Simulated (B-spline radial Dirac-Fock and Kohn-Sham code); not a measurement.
**Internal conversion coefficients of Ac at 423 keV**

Z = 89 (actinium), transition energy 423 keV. These are calculated numbers from a radial atomic solver; the model is a Dirac-Hartree-Slater potential of the neutral atom with a Latter tail (no hole, which puts coefficients of high multipoles low close above an edge), finite nucleus with surface currents. Subshells that would emit electrons below 1 keV are left out.

Input of the calculation (task.json; shells as n, l, electrons):

```json
{"items": [{
  "Z": 89,
  "q": 0,
  "cfg": [[1, 0, 2], [2, 0, 2], [2, 1, 6], [3, 0, 2], [3, 1, 6], [3, 2, 10], [4, 0, 2], [4, 1, 6], [4, 2, 10], [4, 3, 14], [5, 0, 2], [5, 1, 6], [5, 2, 10], [6, 0, 2], [6, 1, 6], [6, 2, 1], [7, 0, 2]],
  "A": 227,
  "rrms": 5.6697,
  "do": "conversion",
  "gamma": [423.0],
  "edges": {"K": 106755.0, "L1": 19840.0, "L2": 19083.0, "L3": 15871.0, "M1": 5002.0, "M2": 4656.0, "M3": 3909.0, "M4": 3370.0, "M5": 3219.0, "N1": 1269.0, "N2": 1080.0, "N3": 890.0, "N4": 675.0, "N5": 639.0, "N6": 319.0, "N7": 319.0, "O1": 272.0, "O2": 215.0, "O3": 167.0, "O4": 80.0, "O5": 80.0}
}]}
```

Command: `python xray2_run.py task.json out`

```
subshell  electron energy (keV)        E1        E2        M2       M4      M5
       K                 316.25    0.0140    0.0361     0.668     3.25    7.16
      L1                 403.16   0.00190   0.00622     0.141     1.25    3.74
      L2                 403.92  0.000372   0.00964    0.0226    0.357    1.31
      L3                 407.13  0.000231   0.00324   0.00701    0.643    3.56
      M1                 418.00  0.000436   0.00151    0.0348    0.336    1.06
      M2                 418.34  9.53e-05   0.00257   0.00614    0.102   0.386
      M3                 419.09  6.20e-05  0.000911   0.00201    0.198    1.14
      M4                 419.63  1.23e-06  1.18e-05  3.20e-05  0.00460  0.0332
      M5                 419.78  1.44e-06  6.17e-06  3.61e-06  0.00234  0.0295
   total                           0.0173    0.0620     0.897     6.37    19.4
```

Problem. For a pure M5 transition, what fraction of decays emits a photon?

Solution. 1/(1 + α) = 0.0491 with the total α = 19.4; the total includes the outer subshells that are not listed.
